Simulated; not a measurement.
Reaction (formal exchange of groups at a Te–C bond): `FC#C[TeH]` + `[CH3][GaH][CH3]` → `[CH3][Ga]([CH3])[TeH]` + `C#CF`

Isolated molecules relaxed with PBE0-D4/def2-TZVP; ΔE leaves out vibrations. CBS: MP2 limit from def2 TZ/QZ plus the TZ coupled-cluster correction, frozen cores. This one scheme is used for every species. DFT in def2-TZVPP. B3LYP here is the variant with VWN-RPA as its local correlation; programs differ in this. def2 core potentials past Kr. For Ga, Te outer-core shells are correlated without core-valence functions, which leaves a few kJ/mol of doubt a bond. Scalar relativity is left out up to krypton.

`FC#C[TeH]`:

```xyz
5

F    -0.121   -0.987   -2.404
C    -0.192   -0.468   -1.247
C    -0.245    0.018   -0.151
Te   -0.498    0.878    1.658
H     1.057    0.559    2.143
```

`[CH3][GaH][CH3]`:

Cartesian coordinates in Å:
```
C 1.125 0.941 -0.906
Ga -0.490 0.547 0.153
C -0.820 -1.281 0.811
H 1.963 1.120 -0.224
H 1.011 1.832 -1.526
H 1.404 0.097 -1.541
H -1.523 1.698 0.474
H -1.304 -1.863 0.020
H -1.479 -1.299 1.681
H 0.113 -1.793 1.059
```

`[CH3][Ga]([CH3])[TeH]`:

Z-matrix (Å, degrees):
```
C
Ga 1 1.967
H 1 1.090 2 112.4
H 1 1.093 2 109.9 3 -121.2
H 1 1.093 2 109.7 3 120.9
C 2 1.967 1 125.4 3 176.9
Te 2 2.537 1 116.1 3 -2.2
H 6 1.092 2 110.8 1 36.6
H 6 1.094 2 109.2 1 -81.9
H 6 1.090 2 111.6 1 158.6
H 7 1.658 2 92.5 1 -179.8
```

`C#CF`:

Cartesian coordinates in Å:
```
C 0.090 0.005 -0.642
C -0.076 -0.004 0.539
F -0.253 -0.013 1.797
H 0.238 0.013 -1.694
```

```json
{"level": "LDA (SPW92)", "ΔE (kJ/mol)": "-153.4", "difference from CCSD(T)/CBS": "6.6"}
{"level": "PBE-D4", "ΔE (kJ/mol)": "-153.7", "difference from CCSD(T)/CBS": "6.3"}
{"level": "B97M-V", "ΔE (kJ/mol)": "-138.8", "difference from CCSD(T)/CBS": "21.2"}
{"level": "B3LYP-D4", "ΔE (kJ/mol)": "-156.5", "difference from CCSD(T)/CBS": "3.5"}
{"level": "r2SCANh-D4", "ΔE (kJ/mol)": "-160.1", "difference from CCSD(T)/CBS": "-0.1"}
{"level": "ωB97X-V", "ΔE (kJ/mol)": "-150.3", "difference from CCSD(T)/CBS": "9.7"}
{"level": "B2PLYP", "ΔE (kJ/mol)": "-154.8", "difference from CCSD(T)/CBS": "5.2"}
{"level": "BLYP", "ΔE (kJ/mol)": "-147.8", "difference from CCSD(T)/CBS": "12.2"}
{"level": "r2SCAN", "ΔE (kJ/mol)": "-157.4", "difference from CCSD(T)/CBS": "2.6"}
{"level": "CAM-B3LYP", "ΔE (kJ/mol)": "-149.4", "difference from CCSD(T)/CBS": "10.6"}
{"level": "RPA@PBE/def2-TZVPP", "ΔE (kJ/mol)": "-145.0", "difference from CCSD(T)/CBS": "15.0"}
{"level": "HF/def2-SVP", "ΔE (kJ/mol)": "-167.5", "difference from CCSD(T)/CBS": "-7.5"}
{"level": "MP2/def2-TZVPP", "ΔE (kJ/mol)": "-159.2", "difference from CCSD(T)/CBS": "0.8"}
{"level": "SCS-MP2/def2-TZVPP", "ΔE (kJ/mol)": "-152.4", "difference from CCSD(T)/CBS": "7.6"}
{"level": "CCSD(T)/def2-TZVPP", "ΔE (kJ/mol)": "-154.7", "difference from CCSD(T)/CBS": "5.3"}
{"level": "MP2/CBS(def2)", "ΔE (kJ/mol)": "-164.5", "difference from CCSD(T)/CBS": "-4.5"}
{"level": "CCSD(T)/CBS", "ΔE (kJ/mol)": "-160.0", "difference from CCSD(T)/CBS": "0"}
```

Largest T1 diagnostic among the species: 0.013.

From BLYP to BHLYP (50 % exact exchange), in def2-TZVPP and without D4, ΔE moves by −9.0 kJ/mol. At CCSD(T), def2-SVP lies −4.1 kJ/mol from the extrapolated value and def2-TZVPP +5.3 kJ/mol. Leaving LDA and LC-ωPBE aside and taking each functional with its dispersion term where it has one, the values, not all of them listed here, spread over 24.6 kJ/mol, from BHLYP-D4 to B97M-V.

CCSD(T)/CBS has its own doubt, a few kJ/mol and more with outer-core shells, so smaller differences from it don't rank the levels.

Wall times of runs on species here (4 to 11 atoms): PBE-D4/def2-TZVPP single point (4 runs), 1.2 to 3 s each; LC-wPBE/def2-TZVPP single point (3 runs), 2.2 to 4.1 s each; CCSD(T)/def2-SVP single point (4 runs), 2 to 14 s each; wB97X-V/def2-TZVPP single point (4 runs), 6 to 12 s each; PBE0-D4/def2-TZVP relaxation (4 runs), 7 to 46 s each; PBE0-D4/def2-TZVP vibrational analysis (4 runs), 20 s to 2.9 min each. They ran on 2 to 4 threads of AMD EPYC 7R13 or Arm Neoverse V1 (where recorded). Some hosts were shared, so the times are rough. The program was a development build.
